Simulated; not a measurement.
Question: The table gives one normalised radial function P(r) = r R(r) (large component) of Fl0.75+ in [Rn] 5f14 6d10 7s2 7p(1/2: 1.25, 3/2: 0) (r in bohr). Method: Dirac Kohn-Sham, PBE, spin-unpolarised, spherical densities, point nucleus; computed with a radial shooting solver on a logarithmic mesh with Libxc functionals.

r	P
0.00117	0.0000
0.001612	0.0001
0.002238	0.0002
0.003081	0.0004
0.004278	0.0010
0.005891	0.0023
0.008177	0.0055
0.01126	0.0123
0.01563	0.0269
0.02153	0.0544
0.02989	0.1021
0.04149	0.1682
0.05713	0.2252
0.07931	0.2119
0.1092	0.0605
0.1516	-0.1966
0.2088	-0.3096
0.2899	-0.0440
0.3992	0.3762
0.5541	0.3735
0.7631	-0.1899
1.059	-0.7756
1.459	-0.8906
2.025	-0.6261
2.811	-0.2992
3.871	-0.0989
5.374	-0.0194
7.401	-0.0020
10.27	-0.0001

Which n and l does it have? It may be an empty orbital.

Answer: n = 6, l = 2: the number of nodes gives n - l - 1 = 3, the rise at small r points to l (this Dirac orbital starts as r^gamma with gamma = sqrt((l + 1)^2 - (Z/c)^2) = 2.88; the j = 5/2 orbital of l + 1 starts with the same power, but with a smaller coefficient, and then steepens), and the extent must fit the shell. The curve is that of 6d5/2; the two j differ most near the nucleus, where j = l - 1/2 has the larger amplitude, and in heavy atoms j = l - 1/2 is also the more compact. 6d5/2: eigenvalue -19.051 eV, 3 radial nodes at r = 0.119, 0.299, 0.697 bohr, <r> = 1.60 bohr, 90 % of the charge inside 2.40 bohr.

Run time: the run behind this needed 0.24 s of wall time on one thread (processor not recorded).
